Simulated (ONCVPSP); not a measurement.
Building the ONCV potential for Cr (PBE, scalar-relativistic).

ONCVPSP 4.0.1 was run on this input:

```
# ATOM AND REFERENCE CONFIGURATION
# atsym  z   nc   nv     iexc    psfile
  Cr 24.00    3    4        4      upf
#
#   n    l    f
    1    0    2.00
    2    0    2.00
    2    1    6.00
    3    0    2.00
    3    1    6.00
    3    2    4.00
    4    0    2.00
#
# PSEUDOPOTENTIAL AND OPTIMIZATION
# lmax
    2
#
#   l,   rc,      ep,       ncon, nbas, qcut
    0    1.75    0.00    5    9    7.40
    1    1.40    0.00    4    9   10.20
    2    2.00    0.00    4    8    8.50
#
# LOCAL POTENTIAL
# lloc, lpopt,  rc(5),   dvloc0
    4    5    1.15    1.00
#
# VANDERBILT-KLEINMAN-BYLANDER PROJECTORs
# l, nproj, debl
    0    2    0.50
    1    2    3.40
    2    2    2.90
#
# MODEL CORE CHARGE
# icmod, fcfact, rcfact
    3    4.50    1.50
#
# LOG DERIVATIVE ANALYSIS
# epsh1, epsh2, depsh
   -4.00    5.00    0.02
#
# OUTPUT GRID
# rlmax, drl
    6.00    0.01
#
# TEST CONFIGURATIONS
# ncnf
    4
# nvcnf
#   n    l    f
    4
    3    0    2.00
    3    1    6.00
    3    2    5.00
    4    0    1.00
#
    4
    3    0    2.00
    3    1    6.00
    3    2    5.00
    4    0    0.00
#
    4
    3    0    2.00
    3    1    6.00
    3    2    4.00
    4    0    0.00
#
    4
    3    0    1.00
    3    1    6.00
    3    2    5.00
    4    0    1.00
#
```

Command:

```bash
oncvpsp.x < Cr.dat > Cr.out
```

The program printed (shortened: citation, most of the input echo, consistency checks and plot data are left out):

```
ONCVPSP  (Optimized Norm-Conservinng Vanderbilt PSeudopotential)
scalar-relativistic version 4.0.1

#   n    l    f        energy (Ha)
    1    0    2.00    -2.1626401E+02
    2    0    2.00    -2.4681232E+01
    2    1    6.00    -2.0767332E+01
    3    0    2.00    -2.8651305E+00
    3    1    6.00    -1.8106004E+00
    3    2    4.00    -2.2031172E-01
    4    0    2.00    -1.8052478E-01

Reference configufation results
  iterations    30
  all-electron total energy (Ha)   -1.05053161D+03

Begin loop to  construct optimized pseudo wave functions
and semi-local pseudopoentials for all angular momenta

Calculating optimized projector #   1

 for l=   0

    Fraction of norm inside rc  0.981182
    Optimizing pswf for qcut=   7.39 a_B^-1,  ecut=  27.34 Ha
    Residual kinetic energy error=  4.00D-06 Ha

    Energy error per electron        Cutoff
         Ha          eV             Ha
         0.01000     0.27211        7.19
         0.00100     0.02721       16.36
         0.00010     0.00272       21.75
         0.00001     0.00027       25.85

Calculating optimized projector #   2

 for l=   0

    Fraction of norm inside rc  0.080683
    Optimizing pswf for qcut=   7.39 a_B^-1,  ecut=  27.34 Ha
    Residual kinetic energy error=  4.01D-06 Ha

    Energy error per electron        Cutoff
         Ha          eV             Ha
         0.01000     0.27211        5.44
         0.00100     0.02721       12.79
         0.00010     0.00272       20.89
         0.00001     0.00027       25.62

   Wellstate for l =  1  n =  5
     eigenvalue =   1.5894
     asymptotic potential =   2.0894
     half-point radius =  3.4564

Calculating optimized projector #   1

 for l=   1

    Fraction of norm inside rc  0.876074
    Optimizing pswf for qcut=  10.21 a_B^-1,  ecut=  52.11 Ha
    Residual kinetic energy error=  3.29D-09 Ha

    Energy error per electron        Cutoff
         Ha          eV             Ha
         0.01000     0.27211       20.98
         0.00100     0.02721       27.55
         0.00010     0.00272       33.45
         0.00001     0.00027       38.51

Calculating optimized projector #   2

 for l=   1

    Fraction of norm inside rc  0.067418
    Optimizing pswf for qcut=  10.21 a_B^-1,  ecut=  52.11 Ha
    Residual kinetic energy error=  5.03D-08 Ha

    Energy error per electron        Cutoff
         Ha          eV             Ha
         0.01000     0.27211       17.57
         0.00100     0.02721       24.19
         0.00010     0.00272       29.89
         0.00001     0.00027       34.60

   Wellstate for l =  2  n =  5
     eigenvalue =   2.6797
     asymptotic potential =   3.1797
     half-point radius =  3.1339

Calculating optimized projector #   1

 for l=   2

    Fraction of norm inside rc  0.841054
    Optimizing pswf for qcut=   8.49 a_B^-1,  ecut=  36.04 Ha
    Residual kinetic energy error=  3.65D-07 Ha

    Energy error per electron        Cutoff
         Ha          eV             Ha
         0.01000     0.27211       21.83
         0.00100     0.02721       26.19
         0.00010     0.00272       29.63
         0.00001     0.00027       32.38

Calculating optimized projector #   2

 for l=   2

    Fraction of norm inside rc  0.302788
    Optimizing pswf for qcut=   8.49 a_B^-1,  ecut=  36.04 Ha
    Residual kinetic energy error=  2.34D-05 Ha

    Energy error per electron        Cutoff
         Ha          eV             Ha
         0.01000     0.27211       25.72
         0.00100     0.02721       30.16
         0.00010     0.00272       33.75
         0.00001     0.00027       51.16

Construct Vanderbilt / Kleinmman-Bylander projectors

B matrix Hermiticity error, ll=   0
   1   2    2.0538E-04

  Orthonormal projector coefficients  6.4268E+00  9.9026E-01

B matrix Hermiticity error, ll=   1
   1   2   -3.2446E-04

  Orthonormal projector coefficients  1.4680E+00 -4.0044E-01

B matrix Hermiticity error, ll=   2
   1   2   -1.7827E-04

  Orthonormal projector coefficients -3.9422E+00 -1.5464E+00

Model core correction analysis
  based on d2Exc/dn_idn_j

d2excae - all-electron derivatives

   -4.258587D-02   -3.917424D-02   -2.691824D-02   -2.094984D-03
   -3.917457D-02   -3.724487D-02   -2.669292D-02   -2.523464D-03
   -2.691879D-02   -2.669324D-02   -2.429917D-02   -8.091665D-03
   -2.094729D-03   -2.522986D-03   -8.089501D-03   -3.038240D-02

d2excps - pseudofunction derivatives with no core correction

   -5.151029D-02   -4.121025D-02   -2.500257D-02   -2.949506D-03
   -4.121116D-02   -3.937832D-02   -2.710050D-02   -2.715360D-03
   -2.500252D-02   -2.710059D-02   -2.654211D-02   -7.733537D-03
   -2.950081D-03   -2.714925D-03   -7.731384D-03   -3.037976D-02

rms 2nd derivative error    2.585859E-03

rmatch, rhocmatch    0.4738   24.9199

Teter function model core charge with specified parameters

d2excps - pseudofunction derivatives with core correction

   -3.797328D-02   -3.569870D-02   -2.410773D-02   -1.989509D-03
   -3.569862D-02   -3.590546D-02   -2.661585D-02   -2.331451D-03
   -2.410767D-02   -2.661589D-02   -2.678148D-02   -7.650270D-03
   -1.989237D-03   -2.330980D-03   -7.648121D-03   -3.031283D-02

rms 2nd derivative error    2.087120E-03

Pseudoatom total energy  -85.780748

Diagnostic tests using Vanderbilt-Kleinman-Bylander pseudopotentials
  1 or more projectors used as specified by nproj input data

   l    rcore       rmatch      e in        delta e   norm test  slope test

   0   1.7560230   1.8093397  -2.8651305   0.0000028   1.0001476   1.0001277
   0   1.7560230   1.8093397  -0.1805248   0.0000015   1.0000199   1.0000146

   1   1.4073591   1.4500896  -1.8106004  -0.0000021   1.0001274   1.0001395
   1   1.4073591   1.4500896   1.5893996   0.0000502   1.0002198   1.0002198

   2   2.0030223   2.0638384  -0.2203117  -0.0000009   1.0000522   1.0000575
   2   2.0030223   2.0638384   2.6796883   0.0000213   1.0000746   1.0000746

 Testing for bound ghosts
   n   l    E NL Schr. Eq   E Basis Diag.   E Cutoff

   1   0       -2.865128       -2.865127    113.96
   2   0       -0.180523       -0.137093    113.96

   2   1       -1.810602       -1.810563    199.95

   3   2       -0.220313       -0.219639     85.97

 Testing for highly-localized positive-energy ghosts
       l    <radius>/rc     E Basis Diag.   E Cutoff

Test configuration 0

   n   l     f        eae           eps        diff
   1   0  2.0000 -216.26401019
   2   0  2.0000  -24.68123243
   2   1  6.0000  -20.76733166
   3   0  2.0000   -2.86513051   -2.86512770    2.81D-06
   3   1  6.0000   -1.81060040   -1.81060249   -2.09D-06
   3   2  4.0000   -0.22031172   -0.22031258   -8.60D-07
   4   0  2.0000   -0.18052478   -0.18052330    1.49D-06

    Total energies and differences
      AE_ref= -1.05053161D+03  AE_tst= -1.05053161D+03  dif=  0.00D+00
      PS_ref= -8.57807483D+01  PS_tst= -8.57807483D+01  dif= -5.68D-13
      PSP excitation error=  5.68D-13

Test configuration 1

   n   l     f        eae           eps        diff
   1   0  2.0000 -216.12151506
   2   0  2.0000  -24.51717551
   2   1  6.0000  -20.60530078
   3   0  2.0000   -2.71913842   -2.72080705   -1.67D-03
   3   1  6.0000   -1.67000899   -1.66999145    1.75D-05
   3   2  5.0000   -0.10706025   -0.10817165   -1.11D-03
   4   0  1.0000   -0.14726729   -0.14616654    1.10D-03

    Total energies and differences
      AE_ref= -1.05053161D+03  AE_tst= -1.05052795D+03  dif=  3.65D-03
      PS_ref= -8.57807483D+01  PS_tst= -8.57786004D+01  dif=  2.15D-03
      PSP excitation error=  1.51D-03

Test configuration 2

   n   l     f        eae           eps        diff
   1   0  2.0000 -216.38041077
   2   0  2.0000  -24.76630002
   2   1  6.0000  -20.85527375
   3   0  2.0000   -2.97610283   -2.97926046   -3.16D-03
   3   1  6.0000   -1.92842173   -1.92907474   -6.53D-04
   3   2  5.0000   -0.36288425   -0.36503173   -2.15D-03

    Total energies and differences
      AE_ref= -1.05053161D+03  AE_tst= -1.05027432D+03  dif=  2.57D-01
      PS_ref= -8.57807483D+01  PS_tst= -8.55264230D+01  dif=  2.54D-01
      PSP excitation error=  2.96D-03

Test configuration 3

   n   l     f        eae           eps        diff
   1   0  2.0000 -216.90515256
   2   0  2.0000  -25.30647823
   2   1  6.0000  -21.39391800
   3   0  2.0000   -3.49658088   -3.50082622   -4.25D-03
   3   1  6.0000   -2.44236908   -2.44494230   -2.57D-03
   3   2  4.0000   -0.83993251   -0.84229185   -2.36D-03

    Total energies and differences
      AE_ref= -1.05053161D+03  AE_tst= -1.04968441D+03  dif=  8.47D-01
      PS_ref= -8.57807483D+01  PS_tst= -8.49335696D+01  dif=  8.47D-01
      PSP excitation error=  2.17D-05

Test configuration 4

   n   l     f        eae           eps        diff
   1   0  2.0000 -216.75539299
   2   0  2.0000  -25.07032269
   2   1  6.0000  -21.16536333
   3   0  1.0000   -3.21169632   -3.25618971   -4.45D-02
   3   1  6.0000   -2.15532420   -2.18167605   -2.64D-02
   3   2  5.0000   -0.54856181   -0.55121257   -2.65D-03
   4   0  1.0000   -0.42450312   -0.42528752   -7.84D-04

    Total energies and differences
      AE_ref= -1.05053161D+03  AE_tst= -1.04757880D+03  dif=  2.95D+00
      PS_ref= -8.57807483D+01  PS_tst= -8.28063695D+01  dif=  2.97D+00
      PSP excitation error= -2.16D-02
```

The run took about 3.7 s on one core of a shared server CPU.
